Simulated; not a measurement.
Computed with an electronic-structure code on PBE0-D4/def2-TZVP structures; ΔE is electronic, products minus reactants. CCSD(T)/CBS is the MP2 limit (def2-TZVPP, def2-QZVPP) plus CCSD(T) − MP2 in def2-TZVPP, frozen cores. This one scheme is used for every species. DFT in def2-TZVPP. HSE06 is defined as in plane-wave codes. Each species was taken in one conformer, which may not be the lowest.

`C#CN[SiH3]` + `[CH3][AlH][SiH3]` → `[CH3][Al]([SiH3])[SiH3]` + `C#CN`  (formal exchange of groups at the Si–N bond)

```json
{"level": "PBE0", "ΔE (eV)": "0.26"}
{"level": "HSE06", "ΔE (eV)": "0.26"}
```

Q: What does CCSD(T)/CBS give? (Best estimate.)

A: the program gave: +0.42 eV. The listed levels differ from it by -0.16, -0.16 eV.

Largest T1 diagnostic among the species: 0.013.

In def2-TZVPP, CCSD(T) changes the Hartree–Fock value by −0.20 eV (the triples alone add −0.02 eV) and MP2 changes it by −0.09 eV. From BLYP to BHLYP (50 % exact exchange), in def2-TZVPP and without D4, ΔE moves by +0.13 eV. Leaving LDA and LC-ωPBE aside and taking each functional with its dispersion term where it has one, the values, not all of them listed here, spread over 0.29 eV, from PBE-D4 to BHLYP-D4. LDA lies +0.04 eV from PBE without D4.

CCSD(T)/CBS has its own doubt, a few kJ/mol and more with outer-core shells, so smaller differences from it don't rank the levels.

Wall times of runs on species here (6 to 13 atoms): PBE-D4/def2-TZVPP single point (4 runs), 0.6 to 2.8 s each on 2 threads, plus one NVIDIA H100 GPU for one of the runs; CCSD(T)/def2-QZVPP single point, 2.9 min on 2 threads. They ran on AMD EPYC 7B13 or AMD EPYC 7R13 (where recorded). Some hosts and some GPUs were shared with other jobs. The program was a development build.
